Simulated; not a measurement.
Reactions of H₄OS₂Si (`O[SiH](S)S`).

Isolated molecules relaxed with PBE0-D4/def2-TZVP; ΔE leaves out vibrations. CCSD(T)/CBS is the MP2 limit (def2-TZVPP, def2-QZVPP) plus CCSD(T) − MP2 in def2-TZVPP, frozen cores. This one scheme is used for every species. DFT in def2-TZVPP. One conformer a species, not always the lowest.

```tsv
reaction	CCSD(T)/CBS(def2) (kcal/mol)
`O[SiH](S)S` + PH₃ → `O[SiH](P)S` + H₂S	9.9
`O[SiH](S)S` + CH₄ → `C[SiH](S)S` + H₂O	?
`O[SiH](S)S` + H₂S → `S[SiH](S)S` + H₂O	8.7
`O[SiH](S)S` → `O[SiH]` + `SS`	86.6
`O[SiH](S)S` + H₂ → `S[SiH2]S` + H₂O	19.9
```

Q: Fill in the missing values. (Estimate.)

A: Computed: `O[SiH](S)S` + CH₄ → `C[SiH](S)S` + H₂O: +23.1 kcal/mol.

Largest T1 diagnostic: 0.016, for `O[SiH]`.

Wall-clock times of runs on species here: MP2/def2-QZVPP single point (4 runs), 17 to 48 s each. They ran on 2 threads of Arm Neoverse V1 or Arm Neoverse V2 (where recorded). Some shared hosts; development build.
